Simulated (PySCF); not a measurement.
# The 17-electron isoelectronic series, non-relativistic

Calculated with PySCF 2.14 from differences of total energies of unrestricted determinants, without spin-orbit coupling. Each ion has its own even-tempered basis scaled to its charge (16s10p4d4f for the first); frozen: 1s2. Ionisation energies in eV.

```
  ion      configuration     UHF     LDA     PBE    PBE0  r2SCAN  MP2 (outer shells)  CCSD (outer shells)  NIST (with spin-orbit, Breit and QED)
Os⁵⁹⁺  [Ne] 3s2 3p5 (2P)  6135.2  6137.7  6138.5  6138.2  6138.3              6136.1               6136.0                           6240 ± 7 (t)
Pt⁶¹⁺  [Ne] 3s2 3p5 (2P)  6527.6  6530.0  6530.9  6530.6  6530.7              6528.5               6528.4                          6646 ± 12 (t)
Hg⁶³⁺  [Ne] 3s2 3p5 (2P)  6931.9  6934.4  6935.3  6935.0  6935.1              6932.9               6932.8                          7066 ± 19 (t)
Pb⁶⁵⁺  [Ne] 3s2 3p5 (2P)  7348.5  7351.0  7351.9  7351.6  7351.6              7349.4               7349.3                          7500 ± 30 (t)
Po⁶⁷⁺  [Ne] 3s2 3p5 (2P)  7777.0  7779.5  7780.5  7780.2  7780.2              7777.9               7777.8                          7950 ± 40 (t)
Ra⁷¹⁺  [Ne] 3s2 3p5 (2P)  8670.7  8673.2  8674.3  8673.9  8673.9              8671.6               8671.5                          8880 ± 60 (t)
Th⁷³⁺  [Ne] 3s2 3p5 (2P)  9135.4  9137.9  9139.1  9138.7  9138.7              9136.4               9136.3                          9370 ± 90 (t)
Pa⁷⁴⁺  [Ne] 3s2 3p5 (2P)  9372.5     n/a     n/a     n/a     n/a              9373.4               9373.3                          9620 ± 90 (t)
 U⁷⁵⁺  [Ne] 3s2 3p5 (2P)  9612.4  9614.8  9616.1  9615.7  9615.7              9613.3               9613.2                         9870 ± 100 (t)
```

(1) Interpolate the row of Rn⁶⁹⁺.

Each ion has its own basis, so a series isn't perfectly smooth.

NIST values marked (s) are semi-empirical, (t) theoretical. Open shells are high-spin determinants of the terms that Hund's rules give.

All relativistic terms are absent from the calculated values; where these lie close to NIST, scalar and spin-orbit shifts of opposite sign can cancel.

Answers

(1) configuration [Ne] 3s2 3p5 (2P); UHF 8217.7; LDA 8220.2; PBE 8221.2; PBE0 8220.9; r2SCAN 8220.9; MP2 (outer shells) 8218.7; CCSD (outer shells) 8218.6; NIST (with spin-orbit, Breit and QED) 8410 ± 50 (t).
